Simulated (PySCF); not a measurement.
These are PBE-D3(BJ)/def2-TZVP // B3LYP-D3(BJ)/def2-TZVP (PySCF) values and carry that method's errors. All species are isolated molecules in the gas phase. One relaxed conformer stands for a flexible species; it need not be the lowest. Excitations are Tamm–Dancoff values on a coarser integration grid. The basis has no diffuse functions, so Rydberg states are missing or too high.

Reference species (SMILES): `C=BCN` (neutral, multiplicity 1).

* **S1 oscillator strength**: 0.000
* **S1–T1 gap (TDA)**: 0.45 eV
* **S1 excitation (TDA)**: 3.63 eV

After one change: the S1 oscillator strength stays essentially unchanged; the S1–T1 gap (TDA) falls by 0.34 eV; the S1 excitation (TDA) decreases by 0.18 eV.

Question: Name the change that produced these shifts. The new species is one of these.
A. `C=NBC`
B. `BCN=C`
C. `B/C=C\N`
D. `[H]/B=C(\C)N`

Answer: B, `BCN=C`
